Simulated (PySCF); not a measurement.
The PySCF input:
```python
from pyscf import gto, scf, solvent

mol = gto.Mole()
mol.atom = '''
    C     1.31107331   -0.14446495   -0.22062032
    N     0.11673440   -0.32910204   -0.26665945
    C    -1.07714417    0.24649273    0.28108434
    H     1.96541987    0.56075054    0.27643571
    H    -1.71218234    0.55703293   -0.54854454
    H    -1.59784854   -0.52934420    0.84227664
    H    -0.87610460    1.10310829    0.93366423
'''
mol.basis = '6-31+g*'
mol.spin = 1
mol.verbose = 4
mol.build()

mf = scf.UHF(mol)
mf = mf.PCM()
mf.with_solvent.method = 'IEF-PCM'
mf.with_solvent.eps = 1.8819
mf.with_solvent.vdw_scale = 1.0
mf.kernel()
```

**Question.** What is the computed HOMO energy (PySCF with HF/6-31+G*, IEF-PCM(n-hexane))?

**Answer.** -8.85 eV

**Question.** What nuclear repulsion energy does HF/6-31+G*, IEF-PCM(n-hexane) give?

**Answer.** 65.9159 Eh

**Question.** Estimate the <S^2> that HF/6-31+G*, IEF-PCM(n-hexane) returns for this input.

**Answer.** 0.812

**Question.** What number of basis functions does HF/6-31+G*, IEF-PCM(n-hexane) give?

**Answer.** 62

**Question.** Give the dipole moment at the level HF/6-31+G*, IEF-PCM(n-hexane).

**Answer.** 2.43 D

**Question.** Predict the total energy from HF/6-31+G*, IEF-PCM(n-hexane).

**Answer.** -132.4280 Eh

These values belong to the state on which the SCF converged, which isn't shown to be the lowest.
